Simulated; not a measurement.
Species: Si38H44 piece of the [110] wire, charge 0, multiplicity 1, gas phase. Level: PBE-D3(BJ)/def2-SVP.  1 Ha = 27.2114 eV.

| state (all at the geometry of the parent) | total energy (Ha) |
|---|---|
| parent, N electrons | -11018.91938 |
| N − 1 electrons | -11018.65745 |
| N + 1 electrons | -11018.96484 |

The Kohn–Sham HOMO–LUMO gap of the parent is 3.48 eV, and the atom farthest from the centroid lies 6.7 Å from it.

**Question.** Work out the vertical ionisation energy, the vertical electron affinity and the fundamental gap. Read what the fundamental gap exceeds the Kohn–Sham gap by as a charging energy e²/C, and give C and the radius of a conducting sphere of that capacitance.

**Answer.** IE = E(N − 1) − E(N) = 0.26193 Ha = 7.13 eV. EA = E(N) − E(N + 1) = 0.04546 Ha = 1.24 eV. Both are measured against an electron at rest far away. Fundamental gap IE − EA = 5.89 eV. The basis has no diffuse functions, which puts the anion too high, so the affinity is too small and the gap too large. Charging energy U = 5.89 − 3.48 = 2.41 eV. C = e²/U = 0.1602 aF·eV / 2.41 eV = 0.066 aF. A sphere has C = 4πε₀R, so R = 14.40 eV·Å / U = 6.0 Å, against 6.7 Å to the farthest nucleus. The reading is a model: it holds as far as a semilocal functional adds the electron as a classical charge, and a dielectric around the species lowers U.
